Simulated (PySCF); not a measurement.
Structure problem from calculated spectra and properties.

Formula: C3H14Si3.

| Property | Result |
| --- | --- |
| Rotational structure | rotational constants A, B, C: 1.472, 1.437, 0.942 GHz [GFN2-xTB] |
| UV, strongest line | among the 6 lowest singlet transitions: S3 at 6.87 eV (180 nm, f = 0.120) [TDDFT PBE0/def2-SVPD] |
| 13C NMR | chemical shifts (computed TMS as zero) by class: 25.2 (1 C), 18.7 (1 C), 17.1 (1 C) ppm [GIAO PBE0/pcSseg-1] |
| Dipole | 1.13 D [PBE0/def2-SVPD] |
| Triplet | lowest triplet excitation (Tamm–Dancoff): 5.59 eV [TDA PBE0/def2-SVPD] |
| NMR, other nuclei | isotropic shieldings of nuclei other than C and H, by class: 436 (1 Si), 462 (2 Si) ppm [GIAO PBE0/pcSseg-1] |
| 1H NMR | chemical shifts (computed TMS as zero) by class: 4.01 (1 H), 3.51 (6 H), 1.59 (2 H), 1.15 (2 H), 0.95 (3 H) ppm [GIAO PBE0/pcSseg-1] |
| UV, first state | lowest singlet excitation: 6.47 eV (192 nm, f = 0.085) [TDDFT PBE0/def2-SVPD] |
| Polarisability | 125.3 au [PBE0/def2-SVPD] |

Gas-phase values; electronic properties from PySCF, density fitting. Levels stand in brackets. NMR shifts are as computed; neighbouring signals can stand in another order in a measured spectrum. The structure is a single GFN2-xTB conformer in the gas phase; no vibrational or solvent corrections. NMR classes are plain means over equivalent atoms (diastereotopic ones count apart unless rotation or inversion swaps them), as if these changed places fast.

Question: Propose a structure and show how it fits.

Answer: Numbering: `[CH3:1][CH2:2][CH2:3][SiH:4]([SiH3:5])[SiH3:6]`. Its formula, C3H14Si3, gives 0 degrees of unsaturation, so no ring and no π bond. 3 carbons fall into 3 classes; from least to most shielded: chain CH2 carbon [C2] (25.2 ppm), methyl carbon [C1] (18.7 ppm), sp3 carbon bound to silicon [C3] (17.1 ppm). Hydrogen classes from least to most shielded: 1 H on an SiH silicon, Si4 (4.01 ppm), 6 H on 2 SiH3 silicons, Si5/Si6 (3.51 ppm), 2 H on a chain CH2 carbon, C2 (1.59 ppm, a mean of values up to 0.7 ppm apart in this geometry), 2 H on an sp3 carbon bound to silicon, C3 (1.15 ppm, a mean of values up to 0.5 ppm apart in this geometry), 3 H on a methyl carbon, C1 (0.95 ppm, a mean of values up to 0.6 ppm apart in this geometry). The other shieldings belong to: 436 ppm, SiH silicon [Si4]; 462 ppm, SiH3 silicon [Si5/Si6]. S1 is mainly HOMO→LUMO (weight 0.85); the largest Löwdin shares of the orbital it empties are 0.28 on the SiH silicon, 0.26 on an SiH3 silicon, 0.12 on an SiH3 silicon and 0.07 on the sp3 carbon bound to silicon, of the orbital it fills 0.24 on the SiH silicon, 0.23 on an SiH3 silicon, 0.20 on an SiH3 silicon and 0.09 on an Si–H hydrogen. The optimised geometry has point group C1 and is an asymmetric top. Structure: `[SiH3][SiH]([SiH3])CCC`. Computed isomers that give other values at the same levels: `CC[Si@H]([SiH3])[SiH2]C` (13C chemical shifts (computed TMS as zero) by class: 16.1 (1 C), 7.3 (1 C), -9.2 (1 C) ppm); `CC[SiH2][Si@H](C)[SiH3]` (13C chemical shifts (computed TMS as zero) by class: 14.9 (1 C), 6.6 (1 C), -7.5 (1 C) ppm); `CC[Si](C)([SiH3])[SiH3]` (13C chemical shifts (computed TMS as zero) by class: 12.9 (1 C), 12.9 (1 C), -1.7 (1 C) ppm). The assignments are read from this structure; whether some other isomer fits the data as well wasn't checked.

Shape of the structure used: `[CH3:1][CH2:2][CH2:3][SiH:4]([SiH3:5])[SiH3:6]`: C1–C2–C3–Si4 62°, C2–C3–Si4–Si5 -85°.

Wall time of the runs with 20 atoms in the input: TDDFT PBE0/def2-SVPD, 28 s; PBE0/pcSseg-1 NMR shielding (4 runs), 23 to 68 s each. They ran on one thread of various AMD EPYC and Arm Neoverse processors. Each time covers all that its run computed. The hosts were shared with other jobs.
